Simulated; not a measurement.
Gas-phase electronic energies from the program, PBE0-D4/def2-TZVP geometries. CCSD(T)/CBS is the MP2 limit (def2-TZVPP, def2-QZVPP) plus CCSD(T) − MP2 in def2-TZVPP, frozen cores. DFT in def2-TZVPP. B3LYP here is the variant with VWN-RPA as its local correlation; programs differ in this. def2 core potentials past Kr. For Ge, Hf, Se outer-core shells are correlated without core-valence functions, which leaves a few kJ/mol of doubt a bond. Scalar relativity is left out up to krypton. One conformer a species, not always the lowest.

Consider the redistribution: `C#[C][Hf]([F])([F])[F]` + `[F][Ge]([F])([F])[SeH]` → `[F][Hf]([F])([F])[SeH]` + `C#[C][Ge]([F])([F])[F]`.

| species | B3LYP-D4 energy (Eh) |
| --- | --- |
| `C#[C][Hf]([F])([F])[F]` | -424.77453 |
| `[F][Ge]([F])([F])[SeH]` | -4779.06179 |
| `[F][Hf]([F])([F])[SeH]` | -2750.22186 |
| `C#[C][Ge]([F])([F])[F]` | -2453.61963 |

Question: Work out ΔE.

Answer: ΔE = (-2750.22186) + (-2453.61963) − (-424.77453) − (-4779.06179) = -0.00517 Eh = -13.6 kJ/mol. CCSD(T)/CBS gives -23.3 kJ/mol.

Largest T1 diagnostic among the species: 0.016.

From r2SCAN to r2SCAN0 (25 % exact exchange), in def2-TZVPP and without D4, ΔE moves by −4.4 kJ/mol. Leaving LDA and LC-ωPBE aside and taking each functional with its dispersion term where it has one, the values, not all of them listed here, spread over 17.6 kJ/mol, from PBE-QIDH to BLYP-D4. LDA lies −7.7 kJ/mol from PBE without D4.

Wall-clock times of runs on species here (6 to 7 atoms): BLYP-D4/def2-TZVPP single point (4 runs), 1.6 to 2.2 s each; PBE0-D4/def2-TZVPP single point (4 runs), 2.4 to 3 s each; PBE0-D4/def2-TZVP relaxation (4 runs), 23 to 70 s each; CCSD(T)/def2-TZVPP single point (4 runs), 2.9 to 3.8 min each. They ran on 4 threads of Arm Neoverse V1 or Arm Neoverse V2. The hosts were shared, so the times are rough. The program was a development build.
